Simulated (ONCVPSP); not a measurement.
## Building the ONCV potential for Ac (PBEsol, scalar-relativistic).

Input for ONCVPSP 4.0.1:

```
# ATOM AND REFERENCE CONFIGURATION
# atsym  z   nc   nv     iexc    psfile
  Ac 89.00   13    4  -116133      upf
#
#   n    l    f
    1    0    2.00
    2    0    2.00
    2    1    6.00
    3    0    2.00
    3    1    6.00
    3    2   10.00
    4    0    2.00
    4    1    6.00
    4    2   10.00
    4    3   14.00
    5    0    2.00
    5    1    6.00
    5    2   10.00
    6    0    2.00
    6    1    6.00
    6    2    1.00
    7    0    2.00
#
# PSEUDOPOTENTIAL AND OPTIMIZATION
# lmax
    3
#
#   l,   rc,      ep,       ncon, nbas, qcut
    0    3.00    0.00    4    9    5.10
    1    2.80    0.00    3    7    5.60
    2    4.00    0.00    3    8    3.50
    3    3.15    0.04    4    8    3.50
#
# LOCAL POTENTIAL
# lloc, lpopt,  rc(5),   dvloc0
    4    5    2.70    6.00
#
# VANDERBILT-KLEINMAN-BYLANDER PROJECTORs
# l, nproj, debl
    0    2    1.30
    1    3    3.90
    2    2    3.40
    3    2    1.20
#
# MODEL CORE CHARGE
# icmod, fcfact, rcfact
    0    0.00    0.00
#
# LOG DERIVATIVE ANALYSIS
# epsh1, epsh2, depsh
   -3.00    5.00    0.02
#
# OUTPUT GRID
# rlmax, drl
    6.00    0.01
#
# TEST CONFIGURATIONS
# ncnf
    4
# nvcnf
#   n    l    f
    4
    6    0    2.00
    6    1    6.00
    6    2    1.00
    7    0    1.00
#
    4
    6    0    2.00
    6    1    6.00
    6    2    1.00
    7    0    0.00
#
    4
    6    0    2.00
    6    1    6.00
    6    2    0.00
    7    0    0.00
#
    4
    6    0    2.00
    6    1    5.00
    6    2    1.00
    7    0    2.00
#
```

Command:

```bash
oncvpsp.x < Ac.dat > Ac.out
```

The program printed (shortened: citation, most of the input echo, consistency checks and plot data are left out):

```
ONCVPSP  (Optimized Norm-Conservinng Vanderbilt PSeudopotential)
scalar-relativistic version 4.0.1

#   n    l    f        energy (Ha)
    1    0    2.00    -3.9354695E+03
    2    0    2.00    -7.2652472E+02
    2    1    6.00    -6.0986953E+02
    3    0    2.00    -1.8116490E+02
    3    1    6.00    -1.4851409E+02
    3    2   10.00    -1.1880359E+02
    4    0    2.00    -4.5000076E+01
    4    1    6.00    -3.4325650E+01
    4    2   10.00    -2.3116362E+01
    4    3   14.00    -1.1053732E+01
    5    0    2.00    -9.6560919E+00
    5    1    6.00    -6.4333917E+00
    5    2   10.00    -2.9436261E+00
    6    0    2.00    -1.4937808E+00
    6    1    6.00    -7.4011725E-01
    6    2    1.00    -8.3420637E-02
    7    0    2.00    -1.4605582E-01

Reference configufation results
  iterations    23
  all-electron total energy (Ha)   -2.56974433D+04

Begin loop to  construct optimized pseudo wave functions
and semi-local pseudopoentials for all angular momenta

Calculating optimized projector #   1

 for l=   0

    Fraction of norm inside rc  0.987817
    Optimizing pswf for qcut=   5.10 a_B^-1,  ecut=  13.00 Ha
    Residual kinetic energy error=  6.97D-09 Ha

    Energy error per electron        Cutoff
         Ha          eV             Ha
         0.01000     0.27211        4.43
         0.00100     0.02721        6.80
         0.00010     0.00272        8.53
         0.00001     0.00027        9.96

Calculating optimized projector #   2

 for l=   0

    Fraction of norm inside rc  0.162459
    Optimizing pswf for qcut=   5.10 a_B^-1,  ecut=  13.00 Ha
    Residual kinetic energy error=  3.56D-08 Ha

    Energy error per electron        Cutoff
         Ha          eV             Ha
         0.01000     0.27211        2.82
         0.00100     0.02721        6.73
         0.00010     0.00272        8.72
         0.00001     0.00027       10.31

   Wellstate for l =  1  n =  9
     eigenvalue =   3.1599
     asymptotic potential =   3.6599
     half-point radius =  4.3692

   Wellstate for l =  1  n = 11
     eigenvalue =   7.0599
     asymptotic potential =   7.5599
     half-point radius =  4.4627

Calculating optimized projector #   1

 for l=   1

    Fraction of norm inside rc  0.891906
    Optimizing pswf for qcut=   5.59 a_B^-1,  ecut=  15.65 Ha
    Residual kinetic energy error=  5.14D-08 Ha

    Energy error per electron        Cutoff
         Ha          eV             Ha
         0.01000     0.27211        4.21
         0.00100     0.02721        8.52
         0.00010     0.00272       10.77
         0.00001     0.00027       12.57

Calculating optimized projector #   2

 for l=   1

    Fraction of norm inside rc  0.183619
    Optimizing pswf for qcut=   5.59 a_B^-1,  ecut=  15.65 Ha
    Residual kinetic energy error=  8.50D-06 Ha

    Energy error per electron        Cutoff
         Ha          eV             Ha
         0.01000     0.27211        7.83
         0.00100     0.02721        9.08
         0.00010     0.00272       10.63
         0.00001     0.00027       15.24

Calculating optimized projector #   3

 for l=   1

    Fraction of norm inside rc  0.137068
    Optimizing pswf for qcut=   5.59 a_B^-1,  ecut=  15.65 Ha
    Residual kinetic energy error=  1.76D-04 Ha

    Energy error per electron        Cutoff
         Ha          eV             Ha
         0.01000     0.27211       12.75
         0.00100     0.02721       14.10
         0.00010     0.00272       19.83
         0.00001     0.00027       33.88

   Wellstate for l =  2  n = 11
     eigenvalue =   3.3166
     asymptotic potential =   3.8166
     half-point radius =  6.9117

Calculating optimized projector #   1

 for l=   2

    Fraction of norm inside rc  0.686423
    Optimizing pswf for qcut=   3.50 a_B^-1,  ecut=   6.13 Ha
    Residual kinetic energy error=  2.08D-07 Ha

    Energy error per electron        Cutoff
         Ha          eV             Ha
         0.01000     0.27211        2.56
         0.00100     0.02721        3.59
         0.00010     0.00272        4.53
         0.00001     0.00027        5.10

Calculating optimized projector #   2

 for l=   2

    Fraction of norm inside rc  0.195301
    Optimizing pswf for qcut=   3.50 a_B^-1,  ecut=   6.13 Ha
    Residual kinetic energy error=  2.50D-04 Ha

    Energy error per electron        Cutoff
         Ha          eV             Ha
         0.01000     0.27211        5.13
         0.00100     0.02721        5.74
         0.00010     0.00272        8.32
         0.00001     0.00027       13.49

WARNING wellstate: localized bound state found for n= 5 l= 3
WARNING this state with energy  0.00019188
WARNING will be used for the first projector

   Wellstate for l =  3  n =  7
     eigenvalue =   1.2002
     asymptotic potential =   1.7002
     half-point radius =  5.4079

Calculating optimized projector #   1

 for l=   3

    Fraction of norm inside rc  0.823475
    Optimizing pswf for qcut=   3.51 a_B^-1,  ecut=   6.15 Ha
    Residual kinetic energy error=  3.86D-02 Ha

    Energy error per electron        Cutoff
         Ha          eV             Ha
         0.01000     0.27211       13.66
         0.00100     0.02721       26.53
         0.00010     0.00272       49.26

Calculating optimized projector #   2

 for l=   3

    Fraction of norm inside rc  0.348694
    Optimizing pswf for qcut=   3.51 a_B^-1,  ecut=   6.15 Ha
    Residual kinetic energy error=  2.74D-01 Ha

    Energy error per electron        Cutoff
         Ha          eV             Ha
         0.01000     0.27211       25.52
         0.00100     0.02721       34.18
         0.00010     0.00272       40.75
         0.00001     0.00027       55.07

Construct Vanderbilt / Kleinmman-Bylander projectors

B matrix Hermiticity error, ll=   0
   1   2    1.1192E-04

  Orthonormal projector coefficients -4.2909E+00 -1.3817E+00

B matrix Hermiticity error, ll=   1
   1   2    3.3123E-04
   1   3    6.4605E-04
   2   3   -2.7095E-04

  Orthonormal projector coefficients -2.5430E+01 -3.7543E+00 -1.4808E+00

B matrix Hermiticity error, ll=   2
   1   2    1.2700E-04

  Orthonormal projector coefficients -3.3922E+00 -1.3958E+00

B matrix Hermiticity error, ll=   3
   1   2   -1.0894E-04

  Orthonormal projector coefficients -5.9810E+00 -2.7510E+00

Pseudoatom total energy  -29.798527

Diagnostic tests using Vanderbilt-Kleinman-Bylander pseudopotentials
  1 or more projectors used as specified by nproj input data

   l    rcore       rmatch      e in        delta e   norm test  slope test

   0   3.0069589   3.0982566  -1.4937808   0.0000002   1.0001722   1.0001611
   0   3.0069589   3.0982566  -0.1460558   0.0000002   1.0000126   1.0000096

   1   2.8154622   2.9009457  -0.7401172   0.0000530   0.9996892   0.9997517
   1   2.8154622   2.9009457   3.1598827   0.0000330   1.0002902   1.0002902
   1   2.8154622   2.9009457   7.0598827   0.0000818   1.0002588   1.0002588

   2   4.0071035   4.1287678  -0.0834206  -0.0000019   1.0000249   1.0000069
   2   4.0071035   4.1287678   3.3165794   0.0000319   1.0001060   1.0001060

   3   3.1543605   3.2501338   0.0001919  -0.0000000   1.0001210   1.0001210
   3   3.1543605   3.2501338   1.2001919   0.0000063   1.0000692   1.0000692

 Testing for bound ghosts
   n   l    E NL Schr. Eq   E Basis Diag.   E Cutoff

   1   0       -1.493781       -1.493764     38.97
   2   0       -0.146056       -0.142264     38.97

       1                       -7.635105     38.36  WARNING - GHOST(-)
   2   1       -0.740064       -0.740049     38.36

   3   2       -0.083423       -0.083221     21.46

 Testing for highly-localized positive-energy ghosts
       l    <radius>/rc     E Basis Diag.   E Cutoff

Test configuration 0

   n   l     f        eae           eps        diff
   1   0  2.0000-3935.46954527
   2   0  2.0000 -726.52471717
   2   1  6.0000 -609.86952548
   3   0  2.0000 -181.16489511
   3   1  6.0000 -148.51408653
   3   2 10.0000 -118.80358663
   4   0  2.0000  -45.00007590
   4   1  6.0000  -34.32564960
   4   2 10.0000  -23.11636200
   4   3 14.0000  -11.05373150
   5   0  2.0000   -9.65609187
   5   1  6.0000   -6.43339171
   5   2 10.0000   -2.94362608
   6   0  2.0000   -1.49378079   -1.49378058    2.10D-07
   6   1  6.0000   -0.74011725   -0.74006427    5.30D-05
   6   2  1.0000   -0.08342064   -0.08342252   -1.88D-06
   7   0  2.0000   -0.14605582   -0.14605558    2.44D-07

    Total energies and differences
      AE_ref= -2.56974433D+04  AE_tst= -2.56974433D+04  dif=  0.00D+00
      PS_ref= -2.97985267D+01  PS_tst= -2.97985267D+01  dif= -1.19D-11
      PSP excitation error=  1.19D-11

Test configuration 1

   n   l     f        eae           eps        diff
   1   0  2.0000-3935.68504656
   2   0  2.0000 -726.73965718
   2   1  6.0000 -610.08446339
   3   0  2.0000 -181.37986086
   3   1  6.0000 -148.72905089
   3   2 10.0000 -119.01851887
   4   0  2.0000  -45.21501683
   4   1  6.0000  -34.54057355
   4   2 10.0000  -23.33126348
   4   3 14.0000  -11.26863159
   5   0  2.0000   -9.87072812
   5   1  6.0000   -6.64789949
   5   2 10.0000   -3.15780816
   6   0  2.0000   -1.70698800   -1.70787877   -8.91D-04
   6   1  6.0000   -0.95213444   -0.95222235   -8.79D-05
   6   2  1.0000   -0.27475934   -0.27464235    1.17D-04
   7   0  1.0000   -0.32005255   -0.32015537   -1.03D-04

    Total energies and differences
      AE_ref= -2.56974433D+04  AE_tst= -2.56972118D+04  dif=  2.31D-01
      PS_ref= -2.97985267D+01  PS_tst= -2.95669862D+01  dif=  2.32D-01
      PSP excitation error= -1.07D-04

Test configuration 2

   n   l     f        eae           eps        diff
   1   0  2.0000-3935.93592602
   2   0  2.0000 -726.98979109
   2   1  6.0000 -610.33458763
   3   0  2.0000 -181.62997802
   3   1  6.0000 -148.97916289
   3   2 10.0000 -119.26859974
   4   0  2.0000  -45.46502090
   4   1  6.0000  -34.79054155
   4   2 10.0000  -23.58119312
   4   3 14.0000  -11.51855450
   5   0  2.0000  -10.12007483
   5   1  6.0000   -6.89698598
   5   2 10.0000   -3.40630549
   6   0  2.0000   -1.95325664   -1.95541611   -2.16D-03
   6   1  6.0000   -1.19506475   -1.19538681   -3.22D-04
   6   2  1.0000   -0.48996283   -0.48963054    3.32D-04

    Total energies and differences
      AE_ref= -2.56974433D+04  AE_tst= -2.56967988D+04  dif=  6.44D-01
      PS_ref= -2.97985267D+01  PS_tst= -2.91536721D+01  dif=  6.45D-01
      PSP excitation error= -4.22D-04

Test configuration 3

psatom: WARNING lschvkbb convergence error n,l,iter=   3   2   4
ea(ii),et,emin,emax -9.014720E-02 -9.916192E-02 -9.916192E-02 -9.916192E-02
run_config: WARNING for fully non-local PS atom, stg. 1
 WARNING no output for configuration 4

Test configuration 4

   n   l     f        eae           eps        diff
   1   0  2.0000-3935.85105532
   2   0  2.0000 -726.90271790
   2   1  6.0000 -610.24778130
   3   0  2.0000 -181.54142593
   3   1  6.0000 -148.89062315
   3   2 10.0000 -119.18006783
   4   0  2.0000  -45.37539610
   4   1  6.0000  -34.70080430
   4   2 10.0000  -23.49134131
   4   3 14.0000  -11.42860428
   5   0  2.0000  -10.02761657
   5   1  6.0000   -6.80383501
   5   2 10.0000   -3.31103099
   6   0  2.0000   -1.83506692   -1.83881343   -3.75D-03
   6   1  5.0000   -1.05985883   -1.06102324   -1.16D-03
   6   2  1.0000   -0.33895149   -0.33855188    4.00D-04
   7   0  2.0000   -0.36371381   -0.36382791   -1.14D-04

    Total energies and differences
      AE_ref= -2.56974433D+04  AE_tst= -2.56965484D+04  dif=  8.95D-01
      PS_ref= -2.97985267D+01  PS_tst= -2.89023992D+01  dif=  8.96D-01
      PSP excitation error= -1.27D-03
```

Note: ghosts flagged at negative energy: p at -207.8 eV; no localised positive-energy state flagged. A true bound ghost makes a file unfit for plane-wave use.

The run took about 5.5 s on one core of a shared server CPU.
